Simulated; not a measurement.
Reactions of BrClF2Sn (`[F][Sn]([F])([Cl])[Br]`).

Gas-phase electronic energies from the program, PBE0-D4/def2-TZVP geometries. CCSD(T)/CBS adds triple-zeta CCSD(T) − MP2 to the extrapolated MP2 energy (def2 sets, frozen cores). This one scheme is used for every species, atoms too. DFT in def2-TZVPP. Open shells (•) are unrestricted, without spin–orbit coupling. Spin–orbit coupling would lower the free atoms: a little for F. Elements past krypton have def2 core potentials. For Br, Sn outer-core shells are correlated without core-valence functions, so the limit isn't a true one: a few kJ/mol of doubt a bond, and 10 to 20 or more in all where bonds break to atoms. Scalar relativity is left out up to krypton. One conformer a species, not always the lowest.

| reaction | CCSD(T)/CBS(def2) (eV) |
| --- | --- |
| `[F][Sn]([F])([Cl])[Br]` + HCl → `[F][Sn]([F])([Cl])[Cl]` + HBr | 0.19 |
| `[F][Sn]([F])([Cl])[Br]` + H₂ → `[F][SnH]([Cl])[Br]` + H–F | 0.19 |
| `[F][Sn]([F])([Cl])[Br]` + CH₄ → `[CH3][Sn]([F])([F])[Br]` + HCl | 0.72 |
| `[F][Sn]([F])([Cl])[Br]` + H₂O → `[OH][Sn]([F])([Cl])[Br]` + H–F | ? |
| `[F][Sn]([F])([Cl])[Br]` + H–F → `[F][Sn]([F])([F])[Cl]` + HBr | 0.63 |
| `[F][Sn]([F])([Cl])[Br]` → F• + `[F][Sn]([Cl])[Br]`• | 4.90 |
| `[F][Sn]([F])([Cl])[Br]` + HBr → `[F][Sn]([F])([Br])[Br]` + HCl | -0.19 |
| `[F][Sn]([F])([Cl])[Br]` + SiH₄ → `[F][Sn]([F])([SiH3])[Cl]` + HBr | ? |

(1) Fill in the missing values. (Estimate.)

Largest T1 diagnostic: 0.015, for `[F][Sn]([Cl])[Br]`•.

Answers

(1) The calculation gave: `[F][Sn]([F])([Cl])[Br]` + H₂O → `[OH][Sn]([F])([Cl])[Br]` + H–F: +0.21 eV; `[F][Sn]([F])([Cl])[Br]` + SiH₄ → `[F][Sn]([F])([SiH3])[Cl]` + HBr: +0.45 eV.

Wall-clock times of runs on species here (2 to 8 atoms): PBE0-D4/def2-TZVPP single point (16 runs), 0.05 to 4.5 s each; PBE0-D4/def2-TZVP relaxation (16 runs), 0.15 s to 3.7 min each; PBE0-D4/def2-TZVP vibrational analysis (16 runs), 0.15 s to 2.6 min each; CCSD(T)/def2-TZVPP single point (16 runs), 0.1 s to 5.5 min each. They ran on 2 to 4 threads of various AMD EPYC, Arm Neoverse and Intel Xeon processors (where recorded). Some hosts were shared with other jobs. The program was a development build.
